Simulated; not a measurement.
Someone proposes this structure and relaxes it. C4H12Si, drawn as CC[SiH2]CC.

```xyz
17

C      1.5602     0.4221     0.3094
Si    -0.0266    -0.3889    -0.2669
C     -1.4914     0.5826     0.3801
C     -2.8024    -0.0483    -0.0691
C      2.7757    -0.3416    -0.1984
H      1.5703     0.4437     1.4194
H      1.5895     1.4650    -0.0707
H     -0.0617    -0.4081    -1.7367
H     -0.0872    -1.7661     0.2448
H     -1.4288     1.6237    -0.0008
H     -1.4479     0.6025     1.4894
H     -2.8844    -1.0866     0.3176
H     -3.6533     0.5451     0.3266
H     -2.8652    -0.0614    -1.1783
H      2.7855    -0.3585    -1.3092
H      3.7015     0.1584     0.1562
H      2.7662    -1.3837     0.1867
```
Charge 0, spin multiplicity 1.

Task: What does the optimisation end at, by PBE/def2-TZVP, restricted?

Result: After 6 energy evaluations the energy has fallen by 2.56 kcal/mol and the intended bonds are there. The end point (C2v): minimum.

Final geometry:
Bond lengths (Å): C1–Si2 1.892, C1–C5 1.536, C1–H6 1.103, C1–H7 1.103, Si2–C3 1.892, Si2–H8 1.503, Si2–H9 1.503, C3–C4 1.536, C3–H10 1.103, C3–H11 1.103, C4–H12 1.100, C4–H13 1.101, C4–H14 1.100, C5–H15 1.100, C5–H16 1.101, C5–H17 1.100; angles (°): Si2–C1–C5 113.9, Si2–C1–H6 108.1, Si2–C1–H7 108.1, C5–C1–H6 110.2, C5–C1–H7 110.2, H6–C1–H7 105.8, C1–Si2–C3 112.6, C1–Si2–H8 109.3, C1–Si2–H9 109.3, C3–Si2–H8 109.3, C3–Si2–H9 109.3, H8–Si2–H9 106.9, Si2–C3–C4 113.9, Si2–C3–H10 108.1, Si2–C3–H11 108.1, C4–C3–H10 110.2, C4–C3–H11 110.2, H10–C3–H11 105.8, C3–C4–H12 111.4, C3–C4–H13 111.7, C3–C4–H14 111.4, H12–C4–H13 107.4, H12–C4–H14 107.2, H13–C4–H14 107.4, C1–C5–H15 111.4, C1–C5–H16 111.7, C1–C5–H17 111.4, H15–C5–H16 107.4, H15–C5–H17 107.2, H16–C5–H17 107.4.

Another start of this set ends 25.1 kcal/mol lower at this level (C[Si](C)(C)C; Td). Bonds are judged by distance (1.2 times the sum of covalent radii, 1.32 for bridging hydrogen, 1.5 where pieces are held stiffly; atoms across a flat four-ring of two O, N, S or halogen bridges, and doubly bridged s-block atoms, are not joined).
